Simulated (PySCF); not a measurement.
Spin-rotation constants: `InChI=1S/C7H11FO/c1-6-2-3-7(6,9)5(8)4-6/h5,9H,2-4H2,1H3/t5-,6-,7-/m0/s1`

Geometry:
| atom | x (Å) | y (Å) | z (Å) |
| --- | --- | --- | --- |
| C1 | -1.652 | -0.740 | 0.900 |
| C2 | -0.556 | -0.290 | -0.035 |
| C3 | -0.907 | 0.766 | -1.100 |
| C4 | 0.283 | 1.636 | -0.657 |
| C5 | 0.657 | 0.598 | 0.409 |
| O6 | 0.863 | 1.107 | 1.678 |
| C7 | 1.625 | -0.495 | -0.098 |
| F8 | 2.325 | -1.076 | 0.940 |
| C9 | 0.436 | -1.353 | -0.549 |
| H10 | -2.111 | 0.125 | 1.375 |
| H11 | -2.416 | -1.286 | 0.350 |
| H12 | -1.252 | -1.387 | 1.677 |
| H13 | -1.873 | 1.236 | -0.933 |
| H14 | -0.861 | 0.409 | -2.127 |
| H15 | 1.049 | 1.820 | -1.408 |
| H16 | -0.006 | 2.577 | -0.199 |
| H17 | 1.241 | 0.414 | 2.235 |
| H18 | 2.365 | -0.202 | -0.846 |
| H19 | 0.389 | -2.291 | 0.001 |
| H20 | 0.397 | -1.558 | -1.616 |

Computed, not measured: GIAO wB97X-D/pcSseg-1 magnetisability, rotational g tensor and spin-rotation constants, non-relativistic, gas phase (PySCF 2.14.0). Geometry: GFN2-xTB.

Q: Give the nuclear spin-rotation constants along the inertial axes (H = +C I·J) beside the isotropic shieldings.

A: Rotational constants 2.2250, 1.5550, 1.4067 GHz. A star marks the isotopologue with that one atom substituted, in its own axes.
| atom | isotope | Caa (kHz) | Cbb (kHz) | Ccc (kHz) | mean (kHz) | σ (ppm) |
| --- | --- | --- | --- | --- | --- | --- |
| F8 | 19F | 1.189 | 0.399 | 0.808 | 0.799 | 392.6 |
| H10 | 1H | -0.183 | -0.090 | -0.078 | -0.117 | 30.5 |
| H11 | 1H | -0.129 | -0.056 | -0.147 | -0.111 | 30.6 |
| H12 | 1H | -0.087 | -0.147 | -0.095 | -0.110 | 30.8 |
| H13 | 1H | 0.033 | -0.181 | -0.122 | -0.090 | 30.1 |
| H14 | 1H | -0.239 | -0.152 | 0.015 | -0.125 | 30.4 |
| H15 | 1H | -0.214 | -0.145 | 0.004 | -0.118 | 29.9 |
| H16 | 1H | -0.202 | -0.018 | -0.108 | -0.109 | 29.5 |
| H17 | 1H | -0.097 | -0.137 | -0.121 | -0.118 | 29.4 |
| H18 | 1H | -0.201 | -0.111 | 0.040 | -0.091 | 26.8 |
| H19 | 1H | -0.213 | -0.003 | -0.130 | -0.115 | 29.9 |
| H20 | 1H | -0.231 | -0.157 | 0.026 | -0.120 | 29.7 |
| C1 | 13C* | 0.324 | 0.237 | 0.199 | 0.253 | 165.3 |
| C2 | 13C* | 0.449 | 0.285 | 0.241 | 0.325 | 140.5 |
| C3 | 13C* | 0.399 | 0.240 | 0.195 | 0.278 | 158.3 |
| C4 | 13C* | 0.325 | 0.280 | 0.204 | 0.270 | 158.6 |
| C5 | 13C* | 0.566 | 0.369 | 0.275 | 0.404 | 111.1 |
| O6 | 17O* | -0.165 | -0.121 | -0.147 | -0.144 | 292.1 |
| C7 | 13C* | 0.562 | 0.418 | 0.372 | 0.451 | 88.7 |
| C9 | 13C* | 0.329 | 0.322 | 0.255 | 0.302 | 144.6 |

For the geometry as given, no vibrational averaging.

Time and hardware: the PySCF run behind this (20 atoms in its input) took 49 s (wall time) on one thread of AMD EPYC 9R45, with a peak memory of 1 GiB. The host was shared with other jobs.
